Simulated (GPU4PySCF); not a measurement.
Cr(Bz)2 (C12H12Cr), SMILES [Cr].c1ccccc1.c1ccccc1 (of its parts, which are bonded in the computed structure), neutral, multiplicity 1. Atoms are numbered in the order given.

```xyz
25

Cr    -0.0528    -0.0468     0.0117
C     -0.5237    -1.0992     1.8135
C     -0.2189    -2.0312     0.7938
C      0.9887    -1.9144     0.0664
C      1.8923    -0.8662     0.3596
C      1.5880     0.0653     1.3798
C      0.3797    -0.0507     2.1063
H     -1.4729    -1.1582     2.3351
H     -0.9351    -2.8035     0.5344
H      1.1978    -2.5978    -0.7496
H      2.7935    -0.7463    -0.2320
H      2.2559     0.8988     1.5690
H      0.1227     0.6935     2.8526
C      0.4195     1.0066    -1.7890
C     -0.4840    -0.0412    -2.0837
C     -1.6924    -0.1588    -1.3575
C     -1.9977     0.7726    -0.3374
C     -1.0945     1.8208    -0.0432
C      0.1145     1.9376    -0.7684
H      1.3691     1.0653    -2.3099
H     -0.2261    -0.7849    -2.8300
H     -2.3602    -0.9920    -1.5482
H     -2.8993     0.6529     0.2537
H     -1.3042     2.5032     0.7736
H      0.8304     2.7097    -0.5078
```
Charge 0, spin multiplicity 1.

Coordinates come from a r2SCAN-D4/def2-TZVP optimisation. The multiplicity is an assumed one; other spin states were not compared. The isomer is the one that the SMILES or the coordinates give; other isomers of the formula were not compared.

Two levels are set side by side: PBE-D3(BJ)/def2-TZVP (GPU4PySCF) and r2SCAN-D4/def2-TZVP (GPU4PySCF). Each level has its own optimised geometry; the coordinates shown are those of the second. Frequencies come from the Hessian of GPU4PySCF at each geometry. Differences are taken from unrounded values.

```tsv
quantity	r2SCAN-D4
mean bond length (Å)	1.546
bond Cr1–C2 (Å)	2.139
bond Cr1–C3 (Å)	2.139
bond Cr1–C4 (Å)	2.139
bond Cr1–C5 (Å)	2.139
bond Cr1–C6 (Å)	2.139
bond Cr1–C7 (Å)	2.139
bond Cr1–C14 (Å)	2.139
bond Cr1–C15 (Å)	2.139
bond Cr1–C16 (Å)	2.139
bond Cr1–C17 (Å)	2.139
bond Cr1–C18 (Å)	2.139
bond Cr1–C19 (Å)	2.139
bond C2–C3 (Å)	1.415
bond C2–C7 (Å)	1.415
bond C3–C4 (Å)	1.415
bond C4–C5 (Å)	1.415
highest harmonic wavenumber (cm⁻¹)	3175
mean harmonic wavenumber (cm⁻¹)	1291
zero-point energy (kcal/mol)	127.37
```

### Question
What does PBE-D3(BJ) give, and how far is it from r2SCAN-D4? (An estimate is asked for; the answer gives what the named calculation found.)

### Answer

```
quantity                            PBE-D3(BJ)  PBE-D3(BJ) minus r2SCAN-D4
----------------------------------  ----------  --------------------------
mean bond length (Å)                     1.550                       0.004
bond Cr1–C2 (Å)                          2.138                      -0.001
bond Cr1–C3 (Å)                          2.138                      -0.001
bond Cr1–C4 (Å)                          2.138                      -0.001
bond Cr1–C5 (Å)                          2.138                      -0.001
bond Cr1–C6 (Å)                          2.138                      -0.001
bond Cr1–C7 (Å)                          2.138                      -0.001
bond Cr1–C14 (Å)                         2.139                       0.000
bond Cr1–C15 (Å)                         2.139                      -0.001
bond Cr1–C16 (Å)                         2.139                       0.000
bond Cr1–C17 (Å)                         2.139                      -0.001
bond Cr1–C18 (Å)                         2.139                      -0.001
bond Cr1–C19 (Å)                         2.139                       0.000
bond C2–C3 (Å)                           1.421                       0.006
bond C2–C7 (Å)                           1.421                       0.006
bond C3–C4 (Å)                           1.421                       0.006
bond C4–C5 (Å)                           1.421                       0.006
highest harmonic wavenumber (cm⁻¹)        3105                         -70
mean harmonic wavenumber (cm⁻¹)           1260                         -32
zero-point energy (kcal/mol)            124.26                       -3.11
```
